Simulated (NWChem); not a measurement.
```json
[
 {"": "A", "SMILES": "[Cl][Al]([GeH3])[OH]", "formula": "AlGeH4OCl", "geometry optimised at": "PBE-D3(BJ)/def2-SVP"},
 {"": "B", "SMILES": "[SnH]([SH])([SH])[SH]", "formula": "SnH4S3", "geometry optimised at": "PBE0/def2-SVP"},
 {"": "C", "SMILES": "[F][Al]([SH])[Cl]", "formula": "AlHSClF", "geometry optimised at": "PBE0/def2-SVP"},
 {"": "D", "SMILES": "[NH2][Cd][SH]", "formula": "CdNH3S", "geometry optimised at": "PBE0/def2-SVP"}
]
```

Rank by dipole moment, lowest first, as NWChem gives it at N12/def2-SVP; def2 core potentials past Kr. Flexible species stand in one conformer each, which need not be the lowest.

B (0.54 D), A (0.82 D), C (1.12 D), D (2.39 D)
